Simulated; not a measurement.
Reactions of CH₅GaOS (`[OH][GaH][CH2]S`).

Calculated with an electronic-structure code (gas phase, PBE0-D4/def2-TZVP geometries, no zero-point term in ΔE). CCSD(T)/CBS is the MP2 limit (def2-TZVPP, def2-QZVPP) plus CCSD(T) − MP2 in def2-TZVPP, frozen cores. This one scheme is used for every species. Double bonds are as drawn, so ΔE can hold a change between cis and trans. DFT in def2-TZVPP. Triplets are unrestricted, without spin–orbit coupling. For Ga outer-core shells are correlated without core-valence functions, which leaves a few kJ/mol of doubt a bond. Scalar relativity is left out up to krypton. One conformer a species, not always the lowest. Close contacts that the SMILES don't draw, and that count in the energies: Ga···S 2.62 Å in `S[CH2][GaH2]`.

```tsv
reaction	B2PLYP (kJ/mol)	r2SCAN-D4 (kJ/mol)	CCSD/CBS(def2) (kJ/mol)	ωB97M-V (kJ/mol)	CCSD(T)/CBS(def2) (kJ/mol)
`[OH][GaH][CH2]S` + NH₃ → `N[CH2][GaH][OH]` + H₂S	48	52	52	49	54
`[OH][GaH][CH2]S` + `COBO[SiH3]` → `[OH][GaH][O][SiH3]` + `COBCS`	35	37	39	38	39
`[OH][GaH][CH2]S` + HCl → `[OH][GaH][Cl]` + CH₃SH	-141	-138	-134	-137	-130
`[OH][GaH][CH2]S` + `F[SiH3]` → `[OH][GaH][SiH2]F` + CH₃SH	-15	-18	-11	-15	-10
`[OH][GaH][CH2]S` + `N=C[SiH3]` → `N=C([SiH3])CS` + `[OH][GaH2]`	7	3	12	3	10
`[OH][GaH][CH2]S` + CH₃OH → `C[O][GaH][OH]` + CH₃SH	-76	-70	-68	-68	-66
`[OH][GaH][CH2]S` → `[CH2]` (triplet) + `[OH][GaH][SH]`	308	295	309	322	322
`[OH][GaH][CH2]S` + `[SiH3]S` → `[OH][GaH][S][SiH3]` + CH₃SH	-111	-112	-110	-110	-109
`[OH][GaH][CH2]S` + H₂O → `O[CH2][GaH][OH]` + H₂S	58	60	66	59	68
`[OH][GaH][CH2]S` + `C/C=C(\C)Cl` → `S[CH2][GaH2]` + `C/C(Cl)=C/CO`	150	143	150	141	149
```

Largest T1 diagnostic: 0.015, for `[OH][GaH2]`.

Wall-clock times of runs on species here (2 to 13 atoms): PBE0-D4/def2-TZVPP single point (26 runs), 0.2 to 10 s each on 2 to 4 threads, plus one NVIDIA H100 GPU for one of the runs; PBE0-D4/def2-TZVP vibrational analysis (23 runs), 0.8 s to 2.7 min each on 2 to 4 threads, plus one NVIDIA H100 GPU for one of the runs. They ran on various AMD EPYC, Arm Neoverse and Intel Xeon processors (where recorded). Some hosts and some GPUs were shared, so the times are rough. The program was a development build.
